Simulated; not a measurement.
Results of a calculation; reference values are marked as such.
Cm LXVIII, 29 electrons, occupied as [Ar] 3d10 4s1.

Level of theory: Dirac Kohn-Sham, exchange-only PBE, spin-unpolarised, spherical densities, finite nucleus; Fermi nuclear charge, rms radius 5.8153 fm (a radial shooting solver on a logarithmic mesh with Libxc functionals).

Energy parts (eV):
part                   energy
total              -741019.87
kinetic             950655.16
electron-nucleus  -1791576.69
Hartree             109267.16
exchange             -9365.51

Orbitals (lengths in bohr, moments of r in powers of bohr; r(90%) holds 90 % of the orbital's charge):
[
 {"orbital": "1s1/2", "occ.": "2", "eigenvalue (eV)": "-132820.5", "r(90%)": "0.0238", "<1/r>": "132.4", "small-component weight": "1.41e-01"},
 {"orbital": "2s1/2", "occ.": "2", "eigenvalue (eV)": "-28725.34", "r(90%)": "0.0838", "<1/r>": "33.91", "small-component weight": "3.36e-02"},
 {"orbital": "2p1/2", "occ.": "2", "eigenvalue (eV)": "-27947.09", "r(90%)": "0.0722", "<1/r>": "33.91", "small-component weight": "3.38e-02"},
 {"orbital": "2p3/2", "occ.": "4", "eigenvalue (eV)": "-23179.36", "r(90%)": "0.0864", "<1/r>": "24.02", "small-component weight": "2.81e-02"},
 {"orbital": "3s1/2", "occ.": "2", "eigenvalue (eV)": "-10347.34", "r(90%)": "0.200", "<1/r>": "12.54", "small-component weight": "1.21e-02"},
 {"orbital": "3p1/2", "occ.": "2", "eigenvalue (eV)": "-9999.908", "r(90%)": "0.191", "<1/r>": "12.46", "small-component weight": "1.20e-02"},
 {"orbital": "3p3/2", "occ.": "4", "eigenvalue (eV)": "-8836.017", "r(90%)": "0.215", "<1/r>": "9.838", "small-component weight": "1.04e-02"},
 {"orbital": "3d3/2", "occ.": "4", "eigenvalue (eV)": "-8306.751", "r(90%)": "0.191", "<1/r>": "9.709", "small-component weight": "1.02e-02"},
 {"orbital": "3d5/2", "occ.": "6", "eigenvalue (eV)": "-8071.379", "r(90%)": "0.197", "<1/r>": "9.204", "small-component weight": "9.85e-03"},
 {"orbital": "4s1/2", "occ.": "1", "eigenvalue (eV)": "-5180.789", "r(90%)": "0.377", "<1/r>": "6.123", "small-component weight": "5.67e-03"}
]

The highest occupied level is 4s1/2 at -5180.8 eV. Summed over all electrons, <r^2> = 0.4686 bohr^2, which gives a Langevin (diamagnetic) susceptibility term of -0.371 x 10^-6 cm^3/mol. The electron density at the nucleus is 8.626e+06 e/bohr^3. The density falls to 0.001 e/bohr^3 at r = 0.64 bohr.

The calculation behind this took 0.06 s of wall time on one thread (processor not recorded).
